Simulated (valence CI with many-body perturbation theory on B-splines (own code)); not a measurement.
**Md70+ in three bases**

Computed by relativistic CI+MBPT: three valence electrons over a frozen Dirac-Fock core [Ar] 3d10, radial functions for each j: 9 s, 9 p, 8 d, 6 f, 3 g, 1 h, with the one-electron correlation potential Σ1 (screened to all orders), the two-electron term Σ2, the three-electron term Σ3, Breit, model QED; selected single and double excitations, second order for the rest, scaled by the run's own slope (own B-spline code, finite nucleus).

No measured spectrum was set against this ion. As an estimate, large intervals hold to a few tenths of a per cent, small ones and those within an open d or f shell to about a per cent.

The reference run has the lowest level (4s^2 4p1/2) J=1/2 and an ionisation energy of 5683.82 eV. Its largest variational space holds 9244 state functions.

Levels are named by their leading jj configuration (3d3/2^4 stands for four electrons in 3d with j = 3/2), which in mixed levels can hold well under half, so a name can repeat and another be missing. Letters in brackets count levels of one name in rising energy.

Changed runs:
A. basis 6 s, 6 p, 5 d, 3 f, 1 g
B. basis 5 s, 5 p, 4 d, 2 f

Excitation energies of the reference run in cm⁻¹, and shifts in cm⁻¹:

```tsv
Level	Reference	A	B
(4s 4p1/2^2) J=1/2	1422560	+1.1	+73
(4s^2 4p3/2) J=3/2	4271320	-74	-213
(4s 4p1/2 4p3/2) J=3/2 [a]	5510400	-236	-819
(4s 4p1/2 4p3/2) J=5/2	5622670	-77	-231
(4s 4p1/2 4p3/2) J=3/2 [b]	5765110	-11	+71
(4s 4p1/2 4p3/2) J=1/2	5787610	-13	+95
(4s^2 4d3/2) J=3/2	6399340	+79	+766
(4p1/2^2 4p3/2) J=3/2	7178690	-86	-191
(4s^2 4d5/2) J=5/2	7211980	+14	+511
(4s 4p1/2 4d3/2) J=3/2 [a]	7529730	-222	-523
(4s 4p1/2 4d3/2) J=5/2	7637800	-72	+80
(4s 4p1/2 4d3/2) J=1/2	7801190	+39	+738
Ionisation energy (eV)	5683.82	-0.038	-0.12
```

Timing: 3 timed runs behind this took 29 to 48 s of wall time each, on one thread of Intel Xeon Platinum 8375C (Ice Lake). The hosts were shared with other jobs.
